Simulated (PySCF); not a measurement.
PySCF input (PW6B95/def2-TZVPD):

```python
from pyscf import gto, scf, dft

mol = gto.M(
    atom='''
    K     0.00000000    0.00000000    0.00000000
    ''',
    basis='def2-tzvpd',
    charge=0,
    spin=1,
    symmetry='D2h',
    verbose=4,
)

mf = dft.UKS(mol, xc='pw6b95').density_fit(auxbasis='def2-universal-jkfit')
mf.grids.level = 3
mf.conv_tol = 1e-9
mf.max_cycle = 100
mf.max_memory = 1500
mf.kernel()
if not mf.converged:
    mf = mf.newton()
    mf.kernel(mf.make_rdm1())
mf.analyze()
```

From its output:

```
macro= 88  E= -600.335108739187  delta_E= 3.88435e-08  |g|= 0.00123855  2 KF 6 JK
macro= 89  E= -600.335108661342  delta_E= 7.78455e-08  |g|= 0.00265448  2 KF 5 JK
macro= 90  E= -600.335109010593  delta_E= -3.49251e-07  |g|= 0.000875581  2 KF 5 JK
macro= 91  E= -600.335108916291  delta_E= 9.43013e-08  |g|= 0.000985823  2 KF 5 JK
macro= 92  E= -600.335109006484  delta_E= -9.01928e-08  |g|= 0.000604447  2 KF 6 JK
macro= 93  E= -600.335108955642  delta_E= 5.08422e-08  |g|= 0.00068477  2 KF 7 JK
macro= 94  E= -600.335108800124  delta_E= 1.55518e-07  |g|= 0.0586354  2 KF 5 JK
macro= 95  E= -600.335096120096  delta_E= 1.268e-05  |g|= 0.0156755  2 KF 7 JK
macro= 96  E= -600.335105635478  delta_E= -9.51538e-06  |g|= 0.003928  2 KF 5 JK
macro= 97  E= -600.335109758254  delta_E= -4.12278e-06  |g|= 0.00206022  2 KF 5 JK
macro= 98  E= -600.335101843935  delta_E= 7.91432e-06  |g|= 0.0033265  2 KF 8 JK
macro= 99  E= -600.335105480419  delta_E= -3.63648e-06  |g|= 0.00332976  2 KF 6 JK
Canonicalize SCF orbitals
macro X = 100  E=-600.335105480419  |g|= 0.00332976  total 158 KF 555 JK
SCF not converged.
SCF energy = -600.335105480419 after 100 cycles  <S^2> = 0.75003124  2S+1 = 2.0000312
**** SCF Summaries ****
Total Energy =                        -600.335105480419088
Nuclear Repulsion Energy =               0.000000000000000
One-electron Energy =                 -824.179933087610152
Two-electron Energy =                  223.844827607191064
Two-electron Coulomb Energy =          257.717840934665389
```

Convergence was not reached.
